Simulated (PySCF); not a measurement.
Intended: CdI2, triplet, at the geometry of the source list (a higher spin typed on purpose: for a closed-shell molecule this is an excited state) (core potentials on Cd, I), PySCF with M06/def2-SVP.

The PySCF input:
```python
from pyscf import gto, scf, dft

mol = gto.Mole()
mol.atom = '''
    Cd   -0.000000   -0.000000    0.000000
    I    -0.237800    2.052000   -1.642800
    I     0.237800   -2.052000    1.642800
'''
mol.basis = 'def2-svp'
mol.ecp = {'Cd': 'def2-svp', 'I': 'def2-svp'}
mol.charge = 0
mol.spin = 2
mol.verbose = 4
mol.unit = 'Bohr'
mol.build()

mf = dft.UKS(mol)
mf.xc = 'm06'
mf.kernel()
```

What the program printed (banner, timings and long lists left out):

```
PySCF version 2.14.0

[INPUT] verbose = 4
[INPUT] num. atoms = 3
[INPUT] num. electrons = 70
[INPUT] charge = 0
[INPUT] spin (= nelec alpha-beta = 2S) = 2
[INPUT] symmetry False subgroup None
[INPUT] Mole.unit = Bohr
[INPUT] Symbol           X                Y                Z      unit          X                Y                Z       unit  Magmom
[INPUT]  1 Cd     0.000000000000   0.000000000000   0.000000000000 AA    0.000000000000   0.000000000000   0.000000000000 Bohr   0.0
[INPUT]  2 I     -0.125838340757   1.085871636808  -0.869332322099 AA   -0.237800000000   2.052000000000  -1.642800000000 Bohr   0.0
[INPUT]  3 I      0.125838340757  -1.085871636808   0.869332322099 AA    0.237800000000  -2.052000000000   1.642800000000 Bohr   0.0

nuclear repulsion = 497.285944401041
number of shells = 31
number of NR pGTOs = 179
number of NR cGTOs = 83
basis = def2-svp
ecp = {'Cd': 'def2-svp', 'I': 'def2-svp'}

******** <class 'pyscf.dft.uks.UKS'> ********
method = UKS
initial guess = minao
damping factor = 0
level_shift factor = 0
DIIS = <class 'pyscf.scf.diis.CDIIS'>
diis_start_cycle = 1
diis_space = 8
diis_damp = 0
SCF conv_tol = 1e-09
SCF conv_tol_grad = None
SCF max_cycles = 50
direct_scf = True
direct_scf_tol = 1e-13
number electrons alpha = 36  beta = 34
XC library pyscf.dft.libxc version 7.1.2
    S. Lehtola, C. Steigemann, M. J. T. Oliveira, and M. A. L. Marques,  SoftwareX 7, 1–5 (2018)
XC functionals = m06
    Y. Zhao and D. G. Truhlar,  Theor. Chem. Acc. 120, 215 (2008)
    Y. Zhao and D. G. Truhlar,  Theor. Chem. Acc. 120, 215 (2008)
radial grids:
    Treutler-Ahlrichs [JCP 102, 346 (1995); DOI:10.1063/1.469408] (M4) radial grids

becke partition: Becke, JCP 88, 2547 (1988); DOI:10.1063/1.454033
pruning grids: <function nwchem_prune>
grids dens level: 3
symmetrized grids: False
atomic radii adjust function: <function treutler_atomic_radii_adjust>
small_rho_cutoff = 0
Set gradient conv threshold to 3.16228e-05
tot grids = 66312
init E= -684.981707962227

cycle= 1 E= -754.91062413304  delta_E= -69.9  |g|= 3.02  |ddm|= 15.7
cycle= 2 E= -746.487173487884  delta_E= 8.42  |g|= 5.55  |ddm|= 75.2

cycle= 3 E= -758.489513672797  delta_E=  -12  |g|= 0.591  |ddm|= 69.8

cycle= 4 E= -758.549324662234  delta_E= -0.0598  |g|= 0.312  |ddm|= 3.63

cycle= 5 E= -758.588929776694  delta_E= -0.0396  |g|= 0.0261  |ddm|= 2.51

cycle= 6 E= -758.58939116363  delta_E= -0.000461  |g|= 0.00934  |ddm|= 0.523

cycle= 7 E= -758.589451665974  delta_E= -6.05e-05  |g|= 0.00179  |ddm|= 0.312

cycle= 8 E= -758.589453762957  delta_E= -2.1e-06  |g|= 0.000281  |ddm|= 0.0323

cycle= 9 E= -758.589453834338  delta_E= -7.14e-08  |g|= 2.63e-05  |ddm|= 0.0126

cycle= 10 E= -758.589453835385  delta_E= -1.05e-09  |g|= 4.36e-06  |ddm|= 0.000614

cycle= 11 E= -758.589453835416  delta_E= -3.09e-11  |g|= 6.67e-07  |ddm|= 0.000101

Extra cycle  E= -758.589453835427  delta_E= -1.07e-11  |g|= 3.02e-07  |ddm|= 1.26e-05
converged SCF energy = -758.589453835427  <S^2> = 2.0033148  2S+1 = 3.002209
```

Q: What went wrong, and how is it mended?

A: unit='Bohr' was typed over coordinates in ångström. The run ends without an error, but with the wrong result: -758.58945 Eh against -763.27692 Eh for the correct input (4.69 Eh). Signs: nuclear repulsion 497.29 Eh in place of 263.15 Eh; the typed coordinates stand in the log's Bohr columns, and those in ångström are shrunk. Mend: drop the unit.
```diff
 mol.spin = 2
-mol.unit = 'Bohr'
 mol.build()
```
